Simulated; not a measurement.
The numbers below are computed, except where a source is named.
Md+, configuration [Rn] 5f13 7s1.

Level of theory: Dirac Kohn-Sham, PBE, spin-unpolarised, spherical densities, finite nucleus; open shells are shared between the two j in proportion to 2j + 1; Fermi nuclear charge, rms radius 5.89 fm (estimated from 0.836 A^(1/3) + 0.57 fm) (a radial shooting solver on a logarithmic mesh with Libxc functionals).

Energy parts (hartree):
| part | energy |
|---|---|
| total | -35810.8923 |
| kinetic | 46422.9725 |
| electron-nucleus | -94822.2253 |
| Hartree | 13160.2119 |
| exchange-correlation | -571.8513 |

Orbitals (lengths in bohr, moments of r in powers of bohr; r(max) is where P^2 peaks):
[
 {"orbital": "1s1/2", "occ.": "2", "eigenvalue (hartree)": "-5356.973", "r(max)": "0.006778", "small-component weight": "1.59e-01"},
 {"orbital": "2s1/2", "occ.": "2", "eigenvalue (hartree)": "-1038.044", "r(max)": "0.04183", "small-component weight": "3.82e-02"},
 {"orbital": "2p1/2", "occ.": "2", "eigenvalue (hartree)": "-1005.958", "r(max)": "0.02891", "small-component weight": "3.85e-02"},
 {"orbital": "2p3/2", "occ.": "4", "eigenvalue (hartree)": "-779.6448", "r(max)": "0.03909", "small-component weight": "3.11e-02"},
 {"orbital": "3s1/2", "occ.": "2", "eigenvalue (hartree)": "-269.6762", "r(max)": "0.1188", "small-component weight": "1.33e-02"},
 {"orbital": "3p1/2", "occ.": "2", "eigenvalue (hartree)": "-254.5996", "r(max)": "0.1092", "small-component weight": "1.33e-02"},
 {"orbital": "3p3/2", "occ.": "4", "eigenvalue (hartree)": "-201.1954", "r(max)": "0.1292", "small-component weight": "1.11e-02"},
 {"orbital": "3d3/2", "occ.": "4", "eigenvalue (hartree)": "-177.4653", "r(max)": "0.09855", "small-component weight": "1.10e-02"},
 {"orbital": "3d5/2", "occ.": "6", "eigenvalue (hartree)": "-167.2851", "r(max)": "0.1037", "small-component weight": "1.05e-02"},
 {"orbital": "4s1/2", "occ.": "2", "eigenvalue (hartree)": "-72.37489", "r(max)": "0.2633", "small-component weight": "5.00e-03"},
 {"orbital": "4p1/2", "occ.": "2", "eigenvalue (hartree)": "-65.30226", "r(max)": "0.2583", "small-component weight": "4.91e-03"},
 {"orbital": "4p3/2", "occ.": "4", "eigenvalue (hartree)": "-50.74070", "r(max)": "0.2959", "small-component weight": "4.07e-03"},
 {"orbital": "4d3/2", "occ.": "4", "eigenvalue (hartree)": "-39.58280", "r(max)": "0.2824", "small-component weight": "3.85e-03"},
 {"orbital": "4d5/2", "occ.": "6", "eigenvalue (hartree)": "-37.01253", "r(max)": "0.2927", "small-component weight": "3.66e-03"},
 {"orbital": "4f5/2", "occ.": "6", "eigenvalue (hartree)": "-22.30877", "r(max)": "0.2438", "small-component weight": "3.31e-03"},
 {"orbital": "4f7/2", "occ.": "8", "eigenvalue (hartree)": "-21.59053", "r(max)": "0.2482", "small-component weight": "3.23e-03"},
 {"orbital": "5s1/2", "occ.": "2", "eigenvalue (hartree)": "-16.82665", "r(max)": "0.5346", "small-component weight": "1.75e-03"},
 {"orbital": "5p1/2", "occ.": "2", "eigenvalue (hartree)": "-13.87877", "r(max)": "0.5446", "small-component weight": "1.65e-03"},
 {"orbital": "5p3/2", "occ.": "4", "eigenvalue (hartree)": "-10.07776", "r(max)": "0.6191", "small-component weight": "1.32e-03"},
 {"orbital": "5d3/2", "occ.": "4", "eigenvalue (hartree)": "-5.76415", "r(max)": "0.6538", "small-component weight": "1.10e-03"},
 {"orbital": "5d5/2", "occ.": "6", "eigenvalue (hartree)": "-5.20425", "r(max)": "0.6770", "small-component weight": "1.03e-03"},
 {"orbital": "6s1/2", "occ.": "2", "eigenvalue (hartree)": "-2.50785", "r(max)": "1.121", "small-component weight": "4.19e-04"},
 {"orbital": "6p1/2", "occ.": "2", "eigenvalue (hartree)": "-1.63079", "r(max)": "1.213", "small-component weight": "3.33e-04"},
 {"orbital": "6p3/2", "occ.": "4", "eigenvalue (hartree)": "-1.05980", "r(max)": "1.439", "small-component weight": "2.22e-04"},
 {"orbital": "5f5/2", "occ.": "5.57143", "eigenvalue (hartree)": "-0.49104", "r(max)": "0.7969", "small-component weight": "5.52e-04"},
 {"orbital": "5f7/2", "occ.": "7.42857", "eigenvalue (hartree)": "-0.41226", "r(max)": "0.8145", "small-component weight": "5.19e-04"},
 {"orbital": "7s1/2", "occ.": "1", "eigenvalue (hartree)": "-0.35543", "r(max)": "2.985", "small-component weight": "4.77e-05"}
]

The highest occupied level is 7s1/2 at -9.672 eV. Summed over all electrons, <r^2> = 66.24 bohr^2, which gives a Langevin (diamagnetic) susceptibility term of -52.5 x 10^-6 cm^3/mol. For comparison, the ionisation energy in NIST's Atomic Spectra Database is 12.4 eV (semi-empirical). In exact Kohn-Sham theory the highest level is minus the ionisation energy, but local and semilocal functionals leave it too shallow, through self-interaction and a potential that decays too fast; potentials with the right tail come closer. The density falls to 0.001 e/bohr^3 at r = 4.33 bohr.

Beside tabulated values, note that spin-unpolarised runs miss the spin-polarisation part of the exchange energy of open shells.

The calculation behind this took 0.23 s of wall time on one thread (processor not recorded).
